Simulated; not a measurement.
Reactions of AlH$_{9}$Si$_{3}$ (`[AlH2][SiH]([SiH3])[SiH3]`).

Program: an electronic-structure code. Geometries: PBE0-D4/def2-TZVP. ΔE: electronic, gas phase. CCSD(T)/CBS adds triple-zeta CCSD(T) − MP2 to the extrapolated MP2 energy (def2 sets, frozen cores). This one scheme is used for every species. Functionals use def2-TZVPP. B3LYP here is the variant with VWN-RPA as its local correlation; programs differ in this. For Mg outer-core shells are correlated without core-valence functions, which leaves a few kJ/mol of doubt a bond. Each species was taken in one conformer, which may not be the lowest. Close contacts that the SMILES don't draw, and that count in the energies: Cl···Al 2.56 Å in `[AlH2][SiH]([SiH3])CCl`.

```json
{"reaction": "`[AlH2][SiH]([SiH3])[SiH3]` + `CN[SiH2]F` → `F[SiH]([SiH3])[SiH3]` + `CN[SiH2][AlH2]`", "CCSD(T)/CBS(def2) (kJ/mol)": "?"}
{"reaction": "`[AlH2][SiH]([SiH3])[SiH3]` + `C=CCC#N` → `C=C[SiH]([SiH3])[SiH3]` + `N#C[CH2][AlH2]`", "CCSD(T)/CBS(def2) (kJ/mol)": "-15"}
{"reaction": "`[AlH2][SiH]([SiH3])[SiH3]` + `F[CH2][AlH2]` → `[AlH2][CH2][AlH2]` + `F[SiH]([SiH3])[SiH3]`", "CCSD(T)/CBS(def2) (kJ/mol)": "-236"}
{"reaction": "`[AlH2][SiH]([SiH3])[SiH3]` + NH₃ → `N[SiH]([SiH3])[SiH3]` + `[AlH3]`", "CCSD(T)/CBS(def2) (kJ/mol)": "-4"}
{"reaction": "`[AlH2][SiH]([SiH3])[SiH3]` + `C=CCCl` → `[AlH2][SiH]([SiH3])CCl` + `C=C[SiH3]`", "CCSD(T)/CBS(def2) (kJ/mol)": "-14"}
{"reaction": "`[AlH2][SiH]([SiH3])[SiH3]` + `[BH2][AlH][CH3]` → `[BH2][AlH][CH2][SiH3]` + `[AlH2][SiH2][SiH3]`", "CCSD(T)/CBS(def2) (kJ/mol)": "6"}
{"reaction": "`[AlH2][SiH]([SiH3])[SiH3]` + `CC(C)CCl` → `C[SiH]([SiH3])[SiH3]` + `C[CH]([AlH2])CCl`", "CCSD(T)/CBS(def2) (kJ/mol)": "12"}
{"reaction": "`[AlH2][SiH]([SiH3])[SiH3]` + `NC1C=C1` → `N[SiH]([AlH2])[SiH3]` + `[SiH3]C1C=C1`", "CCSD(T)/CBS(def2) (kJ/mol)": "?"}
{"reaction": "`[AlH2][SiH]([SiH3])[SiH3]` + `CBC` → `CB[CH2][AlH2]` + `[SiH3][SiH2][SiH3]`", "CCSD(T)/CBS(def2) (kJ/mol)": "?"}
{"reaction": "`[AlH2][SiH]([SiH3])[SiH3]` + `[OH][Mg][Cl]` → `[SiH3][O][Mg][Cl]` + `[AlH2][SiH2][SiH3]`", "CCSD(T)/CBS(def2) (kJ/mol)": "-103"}
```

(1) Fill in the missing values. (An estimate is asked.)

Largest T1 diagnostic: 0.014, for `[AlH2][SiH]([SiH3])[SiH3]`.

Answers

(1) Computed: `[AlH2][SiH]([SiH3])[SiH3]` + `CN[SiH2]F` → `F[SiH]([SiH3])[SiH3]` + `CN[SiH2][AlH2]`: +86.0 kJ/mol; `[AlH2][SiH]([SiH3])[SiH3]` + `NC1C=C1` → `N[SiH]([AlH2])[SiH3]` + `[SiH3]C1C=C1`: -47.9 kJ/mol; `[AlH2][SiH]([SiH3])[SiH3]` + `CBC` → `CB[CH2][AlH2]` + `[SiH3][SiH2][SiH3]`: -8.8 kJ/mol.

Wall-clock times of runs on species here (4 to 15 atoms): PBE0-D4/def2-TZVPP single point (29 runs), 0.35 to 5.5 s each on 2 to 4 threads, plus one NVIDIA H100 GPU for one of the runs; PBE0-D4/def2-TZVP relaxation (29 runs), 1.1 to 78 s each on 2 to 4 threads, plus one NVIDIA H100 GPU for one of the runs; CCSD(T)/def2-TZVPP single point (29 runs), 0.85 s to 9.5 min each on 2 to 4 threads, plus one NVIDIA H100 GPU for 2 of the runs; PBE0-D4/def2-TZVP vibrational analysis (23 runs), 6 s to 5 min each on 2 to 4 threads. They ran on various AMD EPYC, Arm Neoverse and Intel Xeon processors (where recorded). Some hosts and some GPUs were shared, and the program was a development build.
